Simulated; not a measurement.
Neutral americium, configuration [Rn] 5f7 7s2.

Calculated with a radial shooting solver on a logarithmic mesh with Libxc functionals: Dirac Kohn-Sham, LDA (Slater exchange, Perdew-Wang correlation), spin-unpolarised, spherical densities, finite nucleus; open shells fill j = l - 1/2 first; Fermi nuclear charge, rms radius 5.9048 fm.

Energy parts (eV):
part                       energy
total                  -829434.51
kinetic                1032060.84
electron-nucleus      -2156408.78
Hartree                 308330.19
exchange-correlation    -13416.77

Orbitals (lengths in bohr, moments of r in powers of bohr; <r^-3> diverges for s and p1/2):
| orbital | occ. | eigenvalue (eV) | <r^2> | <r^-3> |
|---|---|---|---|---|
| 1s1/2 | 2 | -124985.9 | 0.0002394 | - |
| 2s1/2 | 2 | -23632.53 | 0.003506 | - |
| 2p1/2 | 2 | -22849.28 | 0.002393 | - |
| 2p3/2 | 4 | -18359.83 | 0.003554 | 39710 |
| 3s1/2 | 2 | -6025.409 | 0.02270 | - |
| 3p1/2 | 2 | -5660.830 | 0.02029 | - |
| 3p3/2 | 4 | -4617.872 | 0.02637 | 9985 |
| 3d3/2 | 4 | -4033.336 | 0.01970 | 1784 |
| 3d5/2 | 6 | -3825.373 | 0.02131 | 1347 |
| 4s1/2 | 2 | -1561.300 | 0.1046 | - |
| 4p1/2 | 2 | -1394.027 | 0.1037 | - |
| 4p3/2 | 4 | -1117.447 | 0.1306 | 2681 |
| 4d3/2 | 4 | -849.3539 | 0.1288 | 453.0 |
| 4d5/2 | 6 | -799.0005 | 0.1372 | 332.2 |
| 4f5/2 | 6 | -445.7402 | 0.1283 | 83.73 |
| 4f7/2 | 8 | -432.2538 | 0.1323 | 78.02 |
| 5s1/2 | 2 | -350.1877 | 0.4395 | - |
| 5p1/2 | 2 | -283.2359 | 0.4733 | - |
| 5p3/2 | 4 | -214.8115 | 0.5974 | 659.9 |
| 5d3/2 | 4 | -116.2502 | 0.7447 | 93.33 |
| 5d5/2 | 6 | -106.0785 | 0.7979 | 67.26 |
| 5f5/2 | 6 | -2.9371 | 2.368 | 7.550 |
| 5f7/2 | 1 | -1.7989 | 2.698 | 6.692 |
| 6s1/2 | 2 | -50.4003 | 2.164 | - |
| 6p1/2 | 2 | -30.9996 | 2.743 | - |
| 6p3/2 | 4 | -20.3972 | 3.795 | 95.41 |
| 7s1/2 | 2 | -4.0521 | 18.57 | - |

The highest occupied level is 5f7/2 at -1.799 eV. The density falls to 0.001 e/bohr^3 at r = 5.18 bohr.

Run time: the run behind this took 0.16 s of wall time on one thread (processor not recorded).
